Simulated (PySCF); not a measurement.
Ligand exchange on a metal centre used in film growth or etching (Hf N(CH3)2-H). All species are isolated molecules in the gas phase. One relaxed conformer stands for each flexible species; it need not be the lowest.

Computed with PBE-D3(BJ)/def2-TZVP // r2SCAN-D4/def2-SVP (PySCF 2.14.0). 

```json
[
 {"species": "0 of 4 N(CH3)2 replaced by H", "LUMO (eV)": "-0.54", "HOMO (eV)": "-4.53", "mean distance from the central atom to its bonded neighbours (Å)": "2.544", "charge on the central atom (Mulliken) (e)": "0.71"},
 {"species": "2 of 4 N(CH3)2 replaced by H", "LUMO (eV)": "-1.55", "HOMO (eV)": "-5.36", "mean distance from the central atom to its bonded neighbours (Å)": "…", "charge on the central atom (Mulliken) (e)": "…"},
 {"species": "3 of 4 N(CH3)2 replaced by H ([Hf(N(CH3)2)(H)3])", "LUMO (eV)": "-2.35", "HOMO (eV)": "…", "mean distance from the central atom to its bonded neighbours (Å)": "2.279", "charge on the central atom (Mulliken) (e)": "…"},
 {"species": "4 of 4 N(CH3)2 replaced by H ([Hf(H)4])", "LUMO (eV)": "-3.07", "HOMO (eV)": "-7.12", "mean distance from the central atom to its bonded neighbours (Å)": "1.847", "charge on the central atom (Mulliken) (e)": "0.69"}
]
```

Problem. Complete the blanks.

Solution. 
- 2 of 4 N(CH3)2 replaced by H, mean distance from the central atom to its bonded neighbours (Å): 2.404
- 2 of 4 N(CH3)2 replaced by H, charge on the central atom (Mulliken) (e): 0.63
- 3 of 4 N(CH3)2 replaced by H ([Hf(N(CH3)2)(H)3]), HOMO (eV): -5.83
- 3 of 4 N(CH3)2 replaced by H ([Hf(N(CH3)2)(H)3]), charge on the central atom (Mulliken) (e): 0.64
